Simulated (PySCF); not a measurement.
Telling isomers of C$_{6}$H$_{9}$ClN$_{2}$Si apart by NMR

PySCF calculation with GIAO PBE0/pcSseg-1 shieldings and geometry from GFN2-xTB; one computed conformer, no relativistic terms, isolated molecule, equivalent nuclei averaged.

δ = σ(ref) − σ, references computed at the same level: $^{1}$H (σref 31.72), $^{13}$C (σref 186.93) against TMS. Where no couplings were computed, multiplicities follow the n + 1 count of equivalent neighbours, and m marks all less simple cases (inequivalent or close neighbours, rings, F or P nearby). Shifts are as computed. Against solution values, carbons near 30 ppm lie about +3 ppm off and those near 130 ppm about +5 ppm; carbons on Cl a further +6 ppm. Of 1309 compounds with measured shifts, 239 miss one by over three times the rms of a fit or turn the order of signals round; such compounds aren't used in these exercises. Carbons bonded to Cl come out too deshielded. OH and NH positions are gas-phase values without hydrogen bonding to other molecules.

(1) Tabulate the signals of `Nc1cccnc1[SiH2]CCl`, `Nc1ccc([SiH2]CCl)nc1`, `CN[SiH2]c1cc(Cl)ccn1` and their relative energies.

(2) What is the quickest way to tell Nc1cccnc1[SiH2]CCl from CN[SiH2]c1cc(Cl)ccn1?

(3) What is the quickest way to tell Nc1ccc([SiH2]CCl)nc1 from CN[SiH2]c1cc(Cl)ccn1?

(4) What is the quickest way to tell Nc1cccnc1[SiH2]CCl from Nc1ccc([SiH2]CCl)nc1?

## Answers

(1) 
```json
{"SMILES": "Nc1cccnc1[SiH2]CCl", "carbon types": "2×C 3×CH 1×CH2", "δC": "153.7, 145.5, 144.3, 130.3, 122.3, 29.3", "δH": "8.27 (d, 1H), 7.22 (m, 1H), 6.89 (d, 1H), 4.80 (t, 2H), 3.66 (t, 2H), 3.59 (br s, 2H)", "E rel. (kcal/mol)": "4.0"}
{"SMILES": "Nc1ccc([SiH2]CCl)nc1", "carbon types": "2×C 3×CH 1×CH2", "δC": "150.7, 147.2, 139.8, 136.8, 121.6, 29.7", "δH": "8.30 (s, 1H), 7.45 (d, 1H), 6.94 (d, 1H), 4.75 (t, 2H), 3.57 (t, 2H), 3.45 (br s, 2H)", "E rel. (kcal/mol)": "3.9"}
{"SMILES": "CN[SiH2]c1cc(Cl)ccn1", "carbon types": "2×C 3×CH 1×CH3", "δC": "168.9, 155.7, 155.4, 135.8, 129.2, 31.3", "δH": "8.88 (d, 1H), 7.59 (s, 1H), 7.35 (d, 1H), 5.32 (s, 2H), 2.97 (s, 3H), 1.33 (br s, 1H)", "E rel. (kcal/mol)": "0.0"}
```

Energies are electronic energies at PBE0/pcSseg-1 on these geometries, without zero-point or thermal terms, each for the one conformer computed, which needn't be the lowest.

(2) Both give the same number of carbon signals, but DEPT or the intensities differ. The first has an sp3 CH2 bonded to Cl and Si at 29.3 ppm, the second a methyl carbon bonded to N (CH3) at 31.3 ppm. Their most deshielded carbons lie at 153.7 and 168.9 ppm. In the proton spectra the most deshielded non-exchanging signals are 8.27 (d, 1H) and 8.88 (d, 1H).

(3) Both give the same number of carbon signals, but DEPT or the intensities differ. The first has an sp3 CH2 bonded to Cl and Si at 29.7 ppm, the second a methyl carbon bonded to N (CH3) at 31.3 ppm. Their most deshielded carbons lie at 150.7 and 168.9 ppm. In the proton spectra the most deshielded non-exchanging signals are 8.30 (s, 1H) and 8.88 (d, 1H).

(4) Both give the same number of carbon signals, with the same numbers of each carbon type, so the positions decide. The first has an aromatic CH at 130.3 ppm, the second an aromatic CH at 136.8 ppm. Their most deshielded carbons lie at 153.7 and 150.7 ppm.

Run times: 3 timed runs behind this (PBE0/pcSseg-1 NMR shielding; inputs of 19 atoms) needed 94 s to 1.9 min of wall time each, on one thread of Arm Neoverse N1. The hosts were shared, so the times are rough.
